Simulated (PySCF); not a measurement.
**Core-level binding energies of trans-Si(OMe2)2Cl4**

Compound: trans-Si(OMe2)2Cl4, C₄H₁₂Cl₄O₂Si.
Structure used (PBE0-D3(BJ)/def2-SVP), in Å, numbered top down from 1:
```
atom  x, y, z in Å
Si1   -0.0122   -0.0670    0.0026
O2     0.2264   -0.1026    1.9618
C3    -0.4250    0.8268    2.8287
C4     1.3101   -0.7910    2.5866
H5    -1.2885    1.2301    2.2929
H6     0.2699    1.6362    3.0959
H7    -0.7572    0.2841    3.7255
H8     2.1277   -0.0866    2.7977
H9     0.9357   -1.2463    3.5148
H10    1.6482   -1.5696    1.8973
O11   -0.2561   -0.0775   -1.9552
C12    0.3625    0.8745   -2.8200
C13   -1.2666   -0.8512   -2.6012
H14    1.1473    1.3800   -2.2514
H15   -0.3877    1.6022   -3.1632
H16    0.8011    0.3354   -3.6724
H17   -2.1094   -0.2009   -2.8776
H18   -0.8256   -1.3193   -3.4933
H19   -1.5959   -1.6208   -1.8981
Cl20   2.1308    0.0173   -0.2850
Cl21  -2.1552   -0.1345    0.2897
Cl22  -0.0848    2.0980    0.0213
Cl23   0.0617   -2.2277   -0.0194
```

The calculation used delta-SCF UKS SCAN, pcX-2 on the ionised atom, pcseg-1 elsewhere, spin-free X2C in PySCF. Vertical ΔSCF values, vacuum level as zero.

Give the core binding energies atom by atom.

```csv
atom(s),environment,level,binding energy (eV),2p1/2 (eV),count
Si1,silicon bonded to 4 Cl and 2 O,Si 2p3/2,109.37,110.00,1
Cl20/Cl21/Cl22/Cl23,chlorine bonded to Si,Cl 2p3/2,204.80,206.45,4
C3/C4/C12/C13,carbon bonded to O and 3 H,C 1s,292.91,–,4
O2/O11,oxygen bonded to 2 C and Si,O 1s,540.37,–,2
Si1,silicon bonded to 4 Cl and 2 O,Si 1s,1849.80,–,1
Cl20/Cl21/Cl22/Cl23,chlorine bonded to Si,Cl 1s,2827.37,–,4
```

Which effective nuclear charge Zeff reproduces each element's mean 1s value in the hydrogen-like formula E = 13.606 eV × Zeff²?

C (Z = 6): mean 292.9 eV, Zeff = 4.64, Z − Zeff = 1.36; O (Z = 8): mean 540.4 eV, Zeff = 6.30, Z − Zeff = 1.70; Si (Z = 14): mean 1849.8 eV, Zeff = 11.66, Z − Zeff = 2.34; Cl (Z = 17): mean 2827.4 eV, Zeff = 14.42, Z − Zeff = 2.58. Means run over the listed sites, weighted by atom count.

One atom of each set of topologically equivalent atoms was ionised and stands for the set; in this conformer not all members are related by symmetry, and their own values weren't computed. The 2p values add to the ΔSCF energy of one spin-free hole a correction within the shell (spin–orbit coupling, ligand field). 2p1/2 minus 2p3/2 (ligand field included): Si 0.63 eV, Cl 1.65 eV. Geometry: PBE0-D3(BJ)/def2-SVP; no solvent, vibrations or thermal averaging.

Timing: the PySCF run behind this (23 atoms in its input) took 2.2 min (wall time) on 2 threads of Intel Xeon Platinum 8259CL, with a peak memory of 1.6 GiB. The host was shared with other jobs.
